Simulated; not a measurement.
The copper ion Cu2+, 27 electrons, occupied as [Ar] 3d9. All-electron calculation, scalar-relativistic Kohn-Sham, SCAN, spin-polarised, spherical densities, finite nucleus; open shells are filled with parallel spins first; meta-GGA in the generalised Kohn-Sham scheme; Fermi nuclear charge, rms radius 3.8823 fm. Program: a radial shooting solver on a logarithmic mesh with Libxc functionals.

Local quantities along the radius. ELF = 1/(1 + alpha^2) is the electron localisation function; alpha = (tau - tau_W)/tau_unif compares the Pauli kinetic energy density with that of the uniform gas (summed over spins); 4 pi r^2 rho is in e/bohr; s = |grad rho|/(2 (3 pi^2)^(1/3) rho^(4/3)) is the reduced gradient; -r V(r) is the screened charge that the Kohn-Sham potential of spin up presents (atomic units). tau is taken from the large components.

r (bohr),ELF,alpha,4 pi r^2 rho,s,-r V(r)
0.002941,1.000,0.01784,1.724,0.4722,28.72
0.00386,1.000,0.01879,2.781,0.4585,28.62
0.005027,1.000,0.02032,4.355,0.4523,28.49
0.006545,0.999,0.02271,6.682,0.4527,28.32
0.008523,0.999,0.02644,9.983,0.4600,28.11
0.0111,0.999,0.03241,14.41,0.4750,27.83
0.01457,0.998,0.04278,20.08,0.5001,27.46
0.01897,0.996,0.06093,26.14,0.5364,27.00
0.0247,0.991,0.09633,31.62,0.5874,26.42
0.03216,0.971,0.1726,34.94,0.6553,25.72
0.04188,0.890,0.3517,34.81,0.7325,24.91
0.05497,0.619,0.7852,31.49,0.7744,23.18
0.07157,0.327,1.434,28.29,0.6616,22.45
0.0932,0.316,1.470,29.25,0.4051,21.02
0.1214,0.564,0.8787,35.11,0.2912,19.68
0.1593,0.783,0.5269,40.17,0.3783,17.57
0.2074,0.791,0.5133,36.45,0.5551,15.66
0.2701,0.495,1.011,25.44,0.7255,13.33
0.3517,0.199,2.004,17.94,0.5209,11.22
0.4579,0.419,1.177,19.56,0.2120,8.922
0.6011,0.736,0.5991,22.63,0.3153,7.268
0.7827,0.762,0.5585,18.84,0.5197,5.535
1.019,0.619,0.7838,11.00,0.7792,3.961
1.327,0.338,1.400,4.833,1.121,3.480
1.728,0.119,2.720,1.717,1.642,2.737
2.268,0.032,5.537,0.4729,2.680,2.495
2.953,0.006,13.35,0.09486,5.169,2.310
3.846,0.000,46.76,0.01095,12.40,2.156
5.008,0.000,273.8,0.0005906,38.72,2.053

On this mesh the ELF has minima near r = 0.081, 0.35 bohr, which separate the shells, and maxima near 0.18 (0.81), 0.68 (0.77).

Timing: the calculation behind this needed 0.15 s of wall time on one thread (processor not recorded).
